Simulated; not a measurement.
The numbers below are computed, except where a source is named.
Fe+, 25 electrons, occupied as [Ar] 3d6 4s1.

Level of theory: scalar-relativistic Kohn-Sham, RPBE, spin-unpolarised, spherical densities, point nucleus (a radial shooting solver on a logarithmic mesh with Libxc functionals).

Energy parts (Ry):
total: -2544.65267
kinetic: 2575.13771
electron-nucleus: -6069.11088
Hartree: 1060.44459
exchange-correlation: -111.12409

Orbitals (lengths in bohr, moments of r in powers of bohr):
orbital,occ.,eigenvalue (Ry),<r>,<r^4>
1s,2,-515.1061,0.05844,0.00005429
2s,2,-60.87539,0.2668,0.01234
2p,6,-51.94426,0.2355,0.009447
3s,2,-7.54019,0.8109,0.9366
3p,6,-5.03872,0.8580,1.330
3d,6,-1.16527,1.110,7.284
4s,1,-0.89469,2.731,119.3

The highest occupied level is 4s at -12.173 eV. For comparison, the ionisation energy in NIST's Atomic Spectra Database is 16.199 eV (measured). In exact Kohn-Sham theory the highest level is minus the ionisation energy, but local and semilocal functionals leave it too shallow, through self-interaction and a potential that decays too fast; potentials with the right tail come closer. Summed over all electrons, <r^2> = 25.67 bohr^2, which gives a Langevin (diamagnetic) susceptibility term of -20.3 x 10^-6 cm^3/mol.

Beside tabulated values, note that spin-unpolarised runs miss the spin-polarisation part of the exchange energy of open shells.

The calculation behind this took 0.09 s of wall time on one thread (processor not recorded).
